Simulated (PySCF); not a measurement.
Al2(mu-Me)2(Me)4 (C6H18Al2), SMILES [CH3][Al]([CH3])[CH3].[CH3][Al]([CH3])[CH3] (of the two monomers; the molecule is their bridged dimer), neutral, multiplicity 1. Atoms are numbered in the order given.

```xyz
26

Al     1.3021     0.0000     0.0082
Al    -1.3021     0.0000     0.0082
C      0.0000    -1.6979    -0.2460
H      0.8595    -2.2198     0.2350
H     -0.8595    -2.2198     0.2350
H      0.0000    -1.9866    -1.3163
C      2.0351     0.0000     1.8399
H      2.6753     0.8900     2.0235
H      1.2461     0.0000     2.6211
H      2.6753    -0.8900     2.0235
C      2.4269     0.0000    -1.6096
H      3.0900     0.8908    -1.6455
H      3.0900    -0.8908    -1.6455
H      1.8248     0.0000    -2.5426
C      0.0000     1.6979    -0.2460
H     -0.8595     2.2198     0.2350
H      0.8595     2.2198     0.2350
H      0.0000     1.9866    -1.3163
C     -2.0351     0.0000     1.8399
H     -2.6753     0.8900     2.0235
H     -2.6753    -0.8900     2.0235
H     -1.2461     0.0000     2.6211
C     -2.4269     0.0000    -1.6096
H     -3.0900     0.8908    -1.6455
H     -1.8248     0.0000    -2.5426
H     -3.0900    -0.8908    -1.6455
```
Charge 0, spin multiplicity 1.

Geometry: PBE-D3(BJ)/def2-SVP. The isomer is the one that the SMILES or the coordinates give; other isomers of the formula were not compared.

The numbers are results of CAM-B3LYP/def2-SVP (PySCF), not measurements.

ESP charges are fitted to the potential on shells at 1.4 to 2.0 van der Waals radii. Atomic charges (e):

| atom | ESP fit | meta-Löwdin | Löwdin | Mulliken |
|---|---|---|---|---|
| Al1 | … | 0.79 | 0.49 | 0.54 |
| Al2 | … | 0.79 | 0.49 | 0.54 |
| C3 | -0.81 | -0.60 | -0.27 | -0.40 |
| H4 | … | 0.14 | 0.07 | 0.08 |
| H5 | … | 0.14 | 0.07 | 0.08 |
| H6 | … | 0.12 | 0.06 | 0.08 |
| C7 | -0.69 | -0.59 | -0.32 | -0.30 |
| H8 | … | 0.10 | 0.03 | 0.04 |
| H9 | … | 0.10 | 0.03 | 0.04 |
| H10 | … | 0.10 | 0.03 | 0.04 |
| C11 | -0.72 | -0.59 | -0.32 | -0.30 |
| H12 | … | 0.10 | 0.04 | 0.04 |
| H13 | … | 0.10 | 0.04 | 0.04 |
| H14 | … | 0.10 | 0.03 | 0.04 |
| C15 | -0.81 | -0.60 | -0.27 | -0.40 |
| H16 | … | 0.14 | 0.07 | 0.08 |
| H17 | … | 0.14 | 0.07 | 0.08 |
| H18 | … | 0.12 | 0.06 | 0.08 |
| C19 | -0.69 | -0.59 | -0.32 | -0.30 |
| H20 | … | 0.10 | 0.03 | 0.04 |
| H21 | … | 0.10 | 0.03 | 0.04 |
| H22 | … | 0.10 | 0.03 | 0.04 |
| C23 | -0.72 | -0.59 | -0.32 | -0.30 |
| H24 | … | 0.10 | 0.04 | 0.04 |
| H25 | … | 0.10 | 0.03 | 0.04 |
| H26 | … | 0.10 | 0.04 | 0.04 |

Problem. Some entries are withheld; supply them. (The exact figures need the calculation; the answer reports its results.)

Solution. 
- Al1, ESP fit: 0.85
- Al2, ESP fit: 0.85
- H4, ESP fit: 0.20
- H5, ESP fit: 0.20
- H6, ESP fit: 0.19
- H8, ESP fit: 0.12
- H9, ESP fit: 0.13
- H10, ESP fit: 0.12
- H12, ESP fit: 0.14
- H13, ESP fit: 0.14
- H14, ESP fit: 0.13
- H16, ESP fit: 0.20
- H17, ESP fit: 0.20
- H18, ESP fit: 0.19
- H20, ESP fit: 0.12
- H21, ESP fit: 0.12
- H22, ESP fit: 0.13
- H24, ESP fit: 0.14
- H25, ESP fit: 0.13
- H26, ESP fit: 0.14
